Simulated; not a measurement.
Ionisation ladder of berkelium, from Bk LXXXIX to Bk XCVII. Each ion is in the ground configuration listed by NIST, and IE = E(next ion) - E(this ion), with E = 0 for the bare nucleus. Method: scalar-relativistic Kohn-Sham, LDA (Slater exchange, VWN5 correlation), spin-polarised, spherical densities, finite nucleus; open shells are filled with parallel spins first (spin-orbit coupling, left out, can overturn this in heavy ions); Fermi nuclear charge, rms radius 5.82 fm (estimated from 0.836 A^(1/3) + 0.57 fm); computed with a radial shooting solver on a logarithmic mesh with Libxc functionals.

species	configuration	E (hartree)	IE, Delta-SCF (eV)	IE, NIST (eV)	kind	error (eV)
Bk LXXXIX	[He] 2s2 2p5	-19378.8975	30124	28800	theory	+1324.0
Bk XC	[He] 2s2 2p4	-18271.8624	30575	29300	theory	+1274.8
Bk XCI	[He] 2s2 2p3	-17148.2581	31182	29800	theory	+1381.7
Bk XCII	[He] 2s2 2p2	-16002.3518	31652	35500	theory	-3847.6
Bk XCIII	[He] 2s2 2p1	-14839.1485	32114	36200	theory	-4086.3
Bk XCIV	[He] 2s2	-13658.9934	37055	37000	theory	+54.8
Bk XCV	[He] 2s1	-12297.2540	37546	37458	theory	+88.2
Bk XCVI	[He]	-10917.4728	147494	146917	theory	+576.8
Bk XCVII	1s1	-5497.1743	149586	149398	theory	+187.7

Reference values: NIST Atomic Spectra Database (exp. = measured, semi-emp. = semi-empirical, theory = theoretical value adopted there). Errors are taken from the NIST values before rounding. The ionisation energy per charge of the ion left behind rises most, in proportion, at Bk XCVI ([He]), from 395.22 to 1536.4 eV. Open shells are spherical and high-spin; term and fine-structure splittings are not resolved. Spin-orbit splitting is averaged out at the scalar-relativistic level.

Cost: 9 timed runs behind this needed 0.03 to 0.08 s of wall time each (median 0.06 s), on one thread (processor not recorded).
